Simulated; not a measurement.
# Nudged elastic band run: AlClFH4NO

Input:

```yaml
crystal:
  periodic: [false, false, false]
  atoms:
    - { symbol: Al, position_ang: [0.013963, 0.100382, 0.155418] }
    - { symbol: Cl, position_ang: [-0.092472, -1.081152, 1.937706] }
    - { symbol: "N", position_ang: [1.589728, 0.158213, -0.692986] }
    - { symbol: H, position_ang: [2.361801, -0.407886, -0.405486] }
    - { symbol: H, position_ang: [1.644944, 0.304393, -1.680784] }
    - { symbol: F, position_ang: [-1.376539, 0.215249, -0.714324] }
    - { symbol: O, position_ang: [0.103263, 1.883177, 1.006492] }
    - { symbol: H, position_ang: [0.975491, 2.241471, 0.859328] }
    - { symbol: H, position_ang: [-0.125877, 1.967453, 1.927636] }
basis:
  gaussian: { orbitals: "6-31G*" }
hamiltonian:
  xc: hf
neb:
  order_check: false
  images: 9
  f_tol: 0.05
  max_iterations: 59
  final_atoms:
    - { symbol: Al, position_ang: [0.47962262, 0.1703027, -0.33386765] }
    - { symbol: Cl, position_ang: [-1.55680036, 1.28907906, 3.61397339] }
    - { symbol: "N", position_ang: [1.7773698, 0.26124222, -1.51479451] }
    - { symbol: H, position_ang: [1.79223929, -0.2668123, -2.36232728] }
    - { symbol: H, position_ang: [2.59439677, 0.82992156, -1.44971633] }
    - { symbol: F, position_ang: [-0.79720101, -0.81218132, -0.58726654] }
    - { symbol: O, position_ang: [0.46636242, 1.08036213, 1.10320739] }
    - { symbol: H, position_ang: [1.15520706, 1.68252533, 1.3423022] }
    - { symbol: H, position_ang: [-0.8168946, 1.14686062, 2.58148933] }
  initial_path:
    images:
      - { positions_ang: [[0.013963, 0.100382, 0.155418], [-0.092472, -1.081152, 1.937706], [1.589728, 0.158213, -0.692986], [2.361801, -0.407886, -0.405486], [1.644944, 0.304393, -1.680784], [-1.376539, 0.215249, -0.714324], [0.103263, 1.883177, 1.006492], [0.975491, 2.241471, 0.859328], [-0.125877, 1.967453, 1.927636]] }
      - { positions_ang: [[0.01041513, 0.08150641, 0.12327154], [-0.08063334, -0.86265746, 2.0650671], [1.60571882, 0.1235503, -0.74362846], [2.31514484, -0.51407361, -0.5625617], [1.7429119, 0.4229086, -1.58882279], [-1.39271537, 0.17641873, -0.74486441], [0.10353778, 1.90211139, 0.93475481], [0.87899371, 2.19387121, 1.00341383], [-0.08907147, 1.85766443, 1.90637007]] }
      - { positions_ang: [[0.00686725, 0.06263083, 0.09112507], [-0.06879468, -0.64416291, 2.19242821], [1.62170963, 0.0888876, -0.79427093], [2.26848869, -0.62026123, -0.71963739], [1.8408798, 0.5414242, -1.49686158], [-1.40889175, 0.13758845, -0.77540482], [0.10381256, 1.92104579, 0.86301763], [0.78249642, 2.14627141, 1.14749967], [-0.05226593, 1.74787585, 1.88510414]] }
      - { positions_ang: [[0.00331938, 0.04375524, 0.05897861], [-0.05695602, -0.42566837, 2.31978931], [1.63770045, 0.0542249, -0.84491339], [2.22183253, -0.72644884, -0.87671309], [1.9388477, 0.65993981, -1.40490037], [-1.42506812, 0.09875818, -0.80594522], [0.10408734, 1.93998018, 0.79128044], [0.68599914, 2.09867162, 1.2915855], [-0.0154604, 1.63808728, 1.86383821]] }
      - { positions_ang: [[-0.00022849, 0.02487966, 0.02683215], [-0.04511736, -0.20717383, 2.44715041], [1.65369127, 0.0195622, -0.89555586], [2.17517637, -0.83263646, -1.03378879], [2.0368156, 0.77845541, -1.31293916], [-1.4412445, 0.0599279, -0.83648563], [0.10436212, 1.95891457, 0.71954326], [0.58950185, 2.05107183, 1.43567134], [0.02134514, 1.52829871, 1.84257228]] }
      - { positions_ang: [[-0.00377637, 0.00600407, -0.00531432], [-0.0332787, 0.01132072, 2.57451152], [1.66968208, -0.0151005, -0.94619832], [2.12852021, -0.93882407, -1.19086449], [2.1347835, 0.89697101, -1.22097795], [-1.45742087, 0.02109763, -0.86702604], [0.10463691, 1.97784896, 0.64780607], [0.49300456, 2.00347204, 1.57975717], [0.05815067, 1.41851014, 1.82130635]] }
      - { positions_ang: [[0.09290343, 0.0388638, -0.07102498], [-0.33798303, 0.26687239, 2.78240389], [1.69121963, 0.04016805, -1.05991756], [2.06126403, -0.80442172, -1.42515705], [2.22670616, 0.88356112, -1.26672562], [-1.3253769, -0.14555816, -0.81107414], [0.17698201, 1.7983516, 0.73888633], [0.62544506, 1.9392827, 1.53226617], [-0.11685838, 1.36418023, 1.97334295]] }
      - { positions_ang: [[0.18958323, 0.07172352, -0.13673565], [-0.64268737, 0.52242405, 2.99029627], [1.71275717, 0.09543659, -1.1736368], [1.99400785, -0.67001936, -1.6594496], [2.31862881, 0.87015123, -1.3124733], [-1.19333293, -0.31221395, -0.75512224], [0.24932711, 1.61885423, 0.8299666], [0.75788556, 1.87509336, 1.48477518], [-0.29186744, 1.30985033, 2.12537955]] }
      - { positions_ang: [[0.28626303, 0.10458325, -0.20244631], [-0.9473917, 0.77797572, 3.19818864], [1.73429471, 0.15070513, -1.28735604], [1.92675166, -0.53561701, -1.89374216], [2.41055147, 0.85674134, -1.35822098], [-1.06128895, -0.47886974, -0.69917034], [0.32167222, 1.43935687, 0.92104686], [0.89032606, 1.81090401, 1.43728419], [-0.46687649, 1.25552043, 2.27741614]] }
      - { positions_ang: [[0.38294282, 0.13744297, -0.26815698], [-1.25209603, 1.03352739, 3.40608102], [1.75583226, 0.20597368, -1.40107527], [1.85949548, -0.40121465, -2.12803472], [2.50247412, 0.84333145, -1.40396865], [-0.92924498, -0.64552553, -0.64321844], [0.39401732, 1.2598595, 1.01212713], [1.02276656, 1.74671467, 1.38979319], [-0.64188555, 1.20119052, 2.42945274]] }
      - { positions_ang: [[0.47962262, 0.1703027, -0.33386765], [-1.55680036, 1.28907906, 3.61397339], [1.7773698, 0.26124222, -1.51479451], [1.79223929, -0.2668123, -2.36232728], [2.59439677, 0.82992156, -1.44971633], [-0.79720101, -0.81218132, -0.58726654], [0.46636242, 1.08036213, 1.10320739], [1.15520706, 1.68252533, 1.3423022], [-0.8168946, 1.14686062, 2.58148933]] }
```

Run as:

```bash
$ dft run input.yaml --threads 1 --pin off --max-ram 2048MiB --backend cpu --events-out ev --progress --plain --runs-dir out
```

Output, in part (warnings, iteration lines, the closing report on the highest movable image, with atoms numbered from 0):

```
NEB end point (image 0): max|allowed force component| = 9.837e-3 eV/Å (the criterion of neb.relax_end_points is 1.000e-2)
NEB end point (image 10): max|allowed force component| = 2.875e-2 eV/Å (the criterion of neb.relax_end_points is 1.000e-2)
NEB iter   1: max|band force component| = 1.913e1 eV/Å  barrier→ = 6.4797 eV  barrier← = 5.1392 eV  Δτ_max = 0.2000 Å  (394 SCF iters)
NEB iter   2: max|band force component| = 4.308e0 eV/Å  barrier→ = 4.3814 eV  barrier← = 3.0409 eV  Δτ_max = 0.2000 Å  (290 SCF iters)
NEB iter   3: max|band force component| = 3.082e0 eV/Å  barrier→ = 2.9961 eV  barrier← = 1.6557 eV  Δτ_max = 0.2000 Å  (297 SCF iters)
NEB iter   4: max|band force component| = 2.773e0 eV/Å  barrier→ = 2.1565 eV  barrier← = 0.8160 eV  Δτ_max = 0.1953 Å  (284 SCF iters)
NEB iter   5: max|band force component| = 7.863e-1 eV/Å  barrier→ = 2.0386 eV  barrier← = 0.6981 eV  Δτ_max = 0.2000 Å  (289 SCF iters)
NEB iter   6: max|band force component| = 1.250e0 eV/Å  barrier→ = 1.9811 eV  barrier← = 0.6406 eV  Δτ_max = 0.1007 Å  (291 SCF iters)
NEB iter   7: max|band force component| = 4.930e-1 eV/Å  barrier→ = 1.9341 eV  barrier← = 0.5936 eV  CI = image 5  Δτ_max = 0.1998 Å  (292 SCF iters)
NEB iter   8: max|band force component| = 3.724e-1 eV/Å  barrier→ = 1.8708 eV  barrier← = 0.5303 eV  CI = image 5  Δτ_max = 0.2000 Å  (287 SCF iters)
NEB iter   9: max|band force component| = 4.369e-1 eV/Å  barrier→ = 1.8131 eV  barrier← = 0.4726 eV  CI = image 5  Δτ_max = 0.1011 Å  (289 SCF iters)
NEB iter  10: max|band force component| = 3.780e-1 eV/Å  barrier→ = 1.7855 eV  barrier← = 0.4450 eV  CI = image 5  Δτ_max = 0.0987 Å  (291 SCF iters)
NEB iter  11: max|band force component| = 9.830e-1 eV/Å  barrier→ = 1.7687 eV  barrier← = 0.4282 eV  CI = image 5  Δτ_max = 0.0502 Å  (282 SCF iters)
NEB iter  12: max|band force component| = 2.861e-1 eV/Å  barrier→ = 1.7657 eV  barrier← = 0.4252 eV  CI = image 5  Δτ_max = 0.1000 Å  (283 SCF iters)
NEB iter  13: max|band force component| = 2.241e-1 eV/Å  barrier→ = 1.7640 eV  barrier← = 0.4235 eV  CI = image 5  Δτ_max = 0.0752 Å  (266 SCF iters)
NEB iter  14: max|band force component| = 1.117e-1 eV/Å  barrier→ = 1.7639 eV  barrier← = 0.4234 eV  CI = image 5  Δτ_max = 0.0526 Å  (259 SCF iters)
NEB iter  15: max|band force component| = 1.285e-1 eV/Å  barrier→ = 1.7639 eV  barrier← = 0.4234 eV  CI = image 5  Δτ_max = 0.0265 Å  (250 SCF iters)
NEB iter  16: max|band force component| = 3.571e-2 eV/Å  barrier→ = 1.7638 eV  barrier← = 0.4233 eV  CI = image 5  Δτ_max = 0.0000 Å  (558 SCF iters)
Total energy: -25377.83217981 eV, -932.6181308955 hartree
Atom 0 at     0.089595     0.398425    -0.048816 Å, force    -0.005133    -0.006007     0.000794 eV/Å
Atom 1 at    -0.015440    -0.255151     2.394583 Å, force    -0.000747    -0.001411    -0.003366 eV/Å
Atom 2 at     1.626615     0.029090    -0.831078 Å, force    -0.000308    -0.002163    -0.001626 eV/Å
Atom 3 at     1.710043    -0.635805    -1.571560 Å, force     0.002188    -0.000893     0.001318 eV/Å
Atom 4 at     2.531686     0.276487    -0.491477 Å, force    -0.000908     0.002063    -0.001127 eV/Å
Atom 5 at    -1.307740    -0.155846    -0.692074 Å, force     0.002316     0.001808     0.002471 eV/Å
Atom 6 at    -0.030944     1.914977     0.875866 Å, force     0.007487     0.000143    -0.000887 eV/Å
Atom 7 at     0.511123     2.682635     0.750840 Å, force    -0.004352     0.001928     0.005077 eV/Å
Atom 8 at    -0.020635     1.126489     2.006717 Å, force    -0.000543     0.004533    -0.002654 eV/Å
Dipole moment:     0.676842     0.492094    -0.059021 e Å
```

The run converged. The profile has 2 maxima (images 2, 5) with wells between them (image 3): this band takes more than one step, which may be the mechanism or a detour left from its start path. Neighbouring images differ by up to 1.6 eV, so the band resolves the path poorly. A vibrational analysis at the climbing image gives one clearly imaginary mode, 1225i cm⁻¹: a first-order saddle point. The orbitals stay closed-shell, which can raise the energy where a bond breaks towards radicals; this wasn't checked here.

Final band (atoms are numbered from 1 in the order of the input):

| image | path coordinate (Å) | energy (kcal/mol) | Al1–Cl2 (Å) | O7–H9 (Å) | Cl2–H9 (Å) |
| --- | --- | --- | --- | --- | --- |
| 0 | 0.00 | 0.0 | 2.14 | 0.95 | 3.05 |
| 1 | 0.83 | 1.6 | 2.14 | 0.95 | 3.13 |
| 2 | 1.66 | 5.3 | 2.15 | 0.95 | 2.99 |
| 3 | 2.49 | 3.7 | 2.15 | 0.95 | 3.11 |
| 4 | 3.31 | 4.9 | 2.19 | 0.96 | 2.36 |
| 5 | 4.14 | 40.7 | 2.53 | 1.38 | 1.44 |
| 6 | 5.04 | 33.0 | 3.33 | 2.08 | 1.27 |
| 7 | 5.95 | 32.0 | 3.95 | 2.01 | 1.28 |
| 8 | 6.85 | 31.4 | 4.30 | 1.97 | 1.28 |
| 9 | 7.75 | 31.0 | 4.51 | 1.96 | 1.28 |
| 10 | 8.65 | 30.9 | 4.58 | 1.96 | 1.28 |

Run time: 5 min on 1 thread of Arm Neoverse V1, with other jobs on the host, peak memory 0.16 GiB.
